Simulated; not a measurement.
Results of a calculation; reference values are marked as such.
The fermium ion Fm3+, configuration [Rn] 5f10 6d1 (not the ground configuration).

Level of theory: Dirac Kohn-Sham, PBE, spin-unpolarised, spherical densities, point nucleus; open shells fill j = l - 1/2 first (a radial shooting solver on a logarithmic mesh with Libxc functionals).

Energy parts (hartree):
total: -34921.1958
kinetic: 45297.6147
electron-nucleus: -92392.6294
Hartree: 12734.1201
exchange-correlation: -560.3012

Orbitals (lengths in bohr, moments of r in powers of bohr; r(max) is where P^2 peaks):
orbital,occ.,eigenvalue (hartree),<r^4>,r(max),<r^2>
1s1/2,2,-5240.562,1.230e-07,0.006885,0.0002039
2s1/2,2,-1012.129,0.00001595,0.04243,0.002964
2p1/2,2,-977.8763,8.894e-06,0.02950,0.002003
2p3/2,4,-762.6624,0.00001968,0.03955,0.003160
3s1/2,2,-263.0028,0.0005674,0.1205,0.01928
3p1/2,2,-247.5630,0.0004745,0.1110,0.01718
3p3/2,4,-196.8874,0.0008439,0.1307,0.02321
3d3/2,4,-173.5336,0.0005222,0.09984,0.01723
3d5/2,6,-163.8189,0.0006116,0.1049,0.01880
4s1/2,2,-71.07676,0.01106,0.2672,0.08791
4p1/2,2,-63.97874,0.01104,0.2626,0.08685
4p3/2,4,-50.22030,0.01838,0.2999,0.1126
4d3/2,4,-39.28063,0.01836,0.2864,0.1096
4d5/2,6,-36.84356,0.02099,0.2967,0.1173
4f5/2,6,-22.43033,0.01953,0.2476,0.1061
4f7/2,8,-21.75340,0.02080,0.2520,0.1097
5s1/2,2,-17.32713,0.1798,0.5436,0.3590
5p1/2,2,-14.41072,0.2080,0.5550,0.3829
5p3/2,4,-10.84203,0.3498,0.6289,0.4961
5d3/2,4,-6.63370,0.5331,0.6652,0.5972
5d5/2,6,-6.10404,0.6194,0.6881,0.6430
6s1/2,2,-3.40829,4.052,1.131,1.685
6p1/2,2,-2.51526,6.208,1.219,2.057
6p3/2,4,-1.91311,11.94,1.421,2.846
5f5/2,6,-1.47580,3.039,0.8078,1.253
5f7/2,4,-1.39585,3.440,0.8239,1.326
6d3/2,1,-0.94718,46.87,1.836,5.439
6d5/2,0,-0.90095,55.63,1.923,5.940

The highest occupied level is 6d3/2 at -25.774 eV. Summed over all electrons, <r^2> = 50.67 bohr^2, which gives a Langevin (diamagnetic) susceptibility term of -40.1 x 10^-6 cm^3/mol.

The run behind this took 0.32 s (wall time) on one thread (processor not recorded).
